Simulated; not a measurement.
One elementary step

Start structure (GaSiNH5Cl, closed shell), relaxed at PBE0-D4/def2-TZVP:

```csv
atom,x (Å),y (Å),z (Å)
Ga1,-0.4747,0.5381,0.2312
Si2,1.5070,-0.7682,0.4952
N3,-1.6953,0.4539,-1.0965
H4,-1.6427,-0.1796,-1.8753
Cl5,-0.9771,2.0390,1.7020
H6,1.6618,-1.7296,-0.6291
H7,2.6927,0.1271,0.5312
H8,1.4367,-1.5262,1.7716
H9,-2.5086,1.0454,-1.1303
```

The step: GaSiNH₅Cl ([NH2][Ga]([SiH3])[Cl]) → GaNHCl ([NH][Ga][Cl]) + SiH₄; bonds formed: Si2–H4; bonds broken: Ga1–Si2, N3–H4. Basis: def2-TZVPP and def2-QZVPP; cores frozen in the correlated methods. Filled d shells of the heavier atoms are correlated. The def2 sets are not built for correlating such inner shells, so the correlated values are less sure here. Extrapolation: Hartree–Fock as exp(−7.88 √X), correlation as X^−2.97. Energies below are by CCSD(T) at an estimated basis limit (MP2 extrapolated from triple and quadruple zeta, plus CCSD(T) − MP2 in triple zeta).

What are the electronic barrier and the energy of the step, from the start structure to the end structure? (Judge from chemistry; the value comes from the calculation.)

Computed: Barrier 86.89 kcal/mol; step energy 65.28 kcal/mol (uphill); reverse barrier, their difference, 21.61 kcal/mol. Barrier and step energy count from the start structure, the reverse barrier from the end structure.

The saddle point: One imaginary mode of 1206i cm⁻¹.
```csv
pair,start (Å),saddle (Å),end (Å)
Si2–H4,3.99,1.71,1.50
Ga1–Si2,2.39,2.81,3.45
N3–H4,1.01,1.52,2.64
```

Zero-point energy (harmonic, PBE0-D4): ZPE is 32.21 kcal/mol at the start and 27.34 kcal/mol at the saddle, so the barrier goes from 86.89 to 82.02 kcal/mol.

The T1 diagnostic stays at or below 0.020. The end structure is not quite a true minimum (one mode of 63i cm⁻¹).

Labels in which every atom is bracketed show which atoms are joined, not bond orders.

For scale, one of the runs: CCSD(T)/def2-TZVPP, 233 basis functions, launched by `dft run in.yaml --threads 4 --pin off --events-out ev --progress --plain --max-ram 9574MiB`. Time: 110 s of wall clock on 4 CPU threads of an Arm Neoverse V2; the host was shared. Peak host memory: 3.8 GiB.
